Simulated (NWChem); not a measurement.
System: Al₂Cl₆; SMILES of its parts [Cl][Al]([Cl])[Cl].[Cl][Al]([Cl])[Cl]

```xyz
8

Al     0.0000     1.6076     0.0000
Al     0.0000    -1.6076     0.0000
Cl     0.0000     0.0000     1.6228
Cl     1.8268     2.6103     0.0000
Cl    -1.8268     2.6103     0.0000
Cl     0.0000     0.0000    -1.6228
Cl     1.8268    -2.6103     0.0000
Cl    -1.8268    -2.6103     0.0000
```
Atoms are numbered in this order, from 1.

Level: PBE0/def2-SVP (NWChem), optimised geometry, unscaled harmonic frequencies. 

Problem. List the harmonic frequencies with IR intensities, and the thermochemistry.

Solution. 
```
frequency (cm⁻¹)  IR intensity (km/mol)
----------------  ---------------------
19                                  0.5
62                                  0.0
93                                  0.0
114                                 0.0
115                                 0.0
129                                12.2
138                                18.4
163                                 0.0
170                                 8.4
216                                 0.0
282                                 0.0
320                                74.2
339                                 0.0
437                               145.4
496                               355.7
536                                 0.0
637                                 0.0
645                               294.3
```

```json
{
  "zero_point_energy": "7.0 kcal/mol",
  "thermal correction to the enthalpy at 298.15 K (with zero-point energy)": "15.1 kcal/mol",
  "heat capacity Cv": "35.8 cal/(mol K)",
  "entropy at 298.15 K and 1 atm (symmetry number 4)": "113.0 cal/(mol K)",
  "dipole_moment": "0.00 D"
}
```

Rigid rotor and harmonic oscillator; modes under 100 cm⁻¹ make the entropy uncertain.
